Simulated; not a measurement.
Species: the caesium ion Cs3+. Configuration: [Kr] 4d10 5s2 5p4 (the NIST ground configuration). All-electron calculation, Dirac Kohn-Sham, BLYP, spin-unpolarised, spherical densities, finite nucleus; open shells fill j = l - 1/2 first; Fermi nuclear charge, rms radius 4.8041 fm. Program: a radial shooting solver on a logarithmic mesh with Libxc functionals.

Normalised radial functions P(r) = r R(r) (large component), r in bohr:

r,4p3/2,5s1/2,5p1/2
0.001428,0.0020,0.0399,0.0023
0.00192,0.0034,0.0508,0.0034
0.002602,0.0061,0.0644,0.0051
0.003498,0.0107,0.0799,0.0078
0.004741,0.0187,0.0976,0.0121
0.006374,0.0320,0.1151,0.0187
0.00857,0.0537,0.1300,0.0289
0.01161,0.0895,0.1376,0.0448
0.01562,0.1428,0.1303,0.0674
0.02116,0.2211,0.0984,0.0992
0.02845,0.3196,0.0363,0.1370
0.03825,0.4257,-0.0550,0.1747
0.05184,0.5027,-0.1582,0.1961
0.0697,0.4779,-0.2206,0.1731
0.09447,0.2702,-0.1797,0.0771
0.127,-0.1256,-0.0062,-0.0840
0.1708,-0.5719,0.2263,-0.2446
0.2314,-0.7553,0.3255,-0.2740
0.3111,-0.3764,0.1155,-0.0739
0.4217,0.4810,-0.3020,0.2699
0.5669,1.2029,-0.4892,0.4400
0.7622,1.2929,-0.1555,0.2055
1.033,0.8263,0.4965,-0.3379
1.389,0.3320,0.8961,-0.7705
1.882,0.0753,0.7989,-0.8204
2.531,0.0091,0.4285,-0.5414
3.402,0.0005,0.1358,-0.2245
4.611,0.0000,0.0213,-0.0505
6.2,0.0000,0.0015,-0.0056
8.402,0.0000,0.0000,-0.0002
11.3,0.0000,0.0000,0.0000

4p3/2: eigenvalue -185.60 eV, 2 radial nodes at r = 0.117, 0.359 bohr, <r> = 0.748 bohr, 90 % of the charge inside 1.09 bohr. 5s1/2: eigenvalue -53.679 eV, 4 radial nodes at r = 0.0323, 0.128, 0.340, 0.823 bohr, <r> = 1.67 bohr, 90 % of the charge inside 2.40 bohr. 5p1/2: eigenvalue -40.624 eV, 3 radial nodes at r = 0.110, 0.333, 0.863 bohr, <r> = 1.87 bohr, 90 % of the charge inside 2.71 bohr.

Time and hardware: the run behind this needed 0.2 s on one thread (processor not recorded).
